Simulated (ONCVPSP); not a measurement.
# uranium ONCV: all-electron and pseudo phase curves

- Element: U
- Generator: ONCVPSP 4.0.1
- Type: optimised norm-conserving Vanderbilt (ONCV)
- Functional: LDA (Perdew-Wang 92)
- Relativity: non-relativistic
- Frozen core: [Xe] 4f14
- Valence charge: 24
- Reference configuration: 5d10 5f3 6s2 6p6 6d1 7s2
- Partial waves: 6s+7s: rc 3.20 bohr, ncon 4, nbas 7, qcut 4.6 1/bohr, 2 projectors; 6p: rc 2.45 bohr, ncon 5, nbas 9, qcut 5.3 1/bohr, 2 projectors, debl 3 Ha; 5d+6d: rc 1.35 bohr, ncon 5, nbas 9, qcut 13.5 1/bohr, 2 projectors; 5f: rc 1.65 bohr, ncon 4, nbas 9, qcut 9.7 1/bohr, 2 projectors, debl 1.1 Ha
- Local potential: polynomial inside 1.25 bohr (lpopt 4, dvloc0 0 Ha)
- Core correction: none

The phase is arctan(r·R′/R) of the radial function R(r), unwrapped; energies in Ha, scanned from -5 to 5 Ha. A pole is an energy at which the radial function vanishes at the test radius. The pseudo phase is shifted by a multiple of π to meet the all-electron one at the reference energy, and phase errors are pseudo minus all-electron; the curves can meet again beyond the range given. Levels narrower than the energy grid can be missing from the lists of poles. Where the grid stepped over a known ghost or core level, its pole and its step of π were put in at the level’s energy.

Question: For each channel, where are the poles, and over which energies does the pseudopotential scatter like the atom?

Answer:

| channel | radius (bohr) | reference energy (Ha) | poles, all-electron | poles, pseudo | unbroken range about the reference energy with phases within 0.05 rad | phase error 1 Ha above the reference energy (rad) |
| --- | --- | --- | --- | --- | --- | --- |
| s | 3.24 | -0.13 | -1.28, 1.27, 4.93 | -2.90, -1.28, 1.25, 3.96 | -2.9 to 2.2 | -0.001 |
| p | 2.49 | -0.82 | -0.32, 4.42 | -0.33, 2.86, 4.48 | below 2.8 | -0.001 |
| d | 1.37 | -0.14 | -3.03 | -3.03 | the whole range | -0.000 |
| f | 1.68 | -0.37 | 0.43 | 0.43 | the whole range | +0.000 |

Note: ghosts flagged at negative energy: s at -78.9 eV; GHOST(+) flagged for p at 78.4 eV. A true bound ghost makes a file unfit for plane-wave use.

Phases in the p channel:

```tsv
E (Ha)	all-electron	pseudo
-4.96	1.409	1.409
-4.48	1.396	1.396
-4.00	1.380	1.380
-3.52	1.359	1.359
-3.04	1.330	1.330
-2.56	1.284	1.283
-2.08	1.196	1.196
-1.60	0.950	0.950
-1.12	-0.491	-0.492
-0.64	-1.422	-1.422
-0.16	-1.622	-1.623
0.32	-1.750	-1.751
0.80	-1.924	-1.926
1.28	-2.419	-2.425
1.76	-3.841	-3.844
2.24	-4.371	-4.371
2.72	-4.530	-4.535
3.20	-4.608	-7.744
3.68	-4.658	-7.795
4.16	-4.695	-7.832
4.64	-4.727	-7.864
```

The phases are scanned on a grid, which can step over a narrow ghost, so a range of agreement may be shorter than given.

The ONCVPSP run behind this took 5.2 s on one thread (processor not recorded).
